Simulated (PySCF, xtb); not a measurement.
1-fluorosilolane (C4H9FSi), SMILES [SiH]1(F)CCCC1.

GFN2-xTB in xtb 6.7.1 at its own geometry gives an orbital gap of 5.89 eV and a dipole moment of 1.83 D.

Coordinates come from a B3LYP-D3(BJ)/def2-SVP optimisation. One conformer was computed; it need not be the lowest.

What does PBE0/def2-TZVP run with PySCF give? (An estimate is asked for; the answer gives what the named calculation found.)

gap 8.76 eV (levels -8.12 and 0.63 eV), dipole 1.96 D.
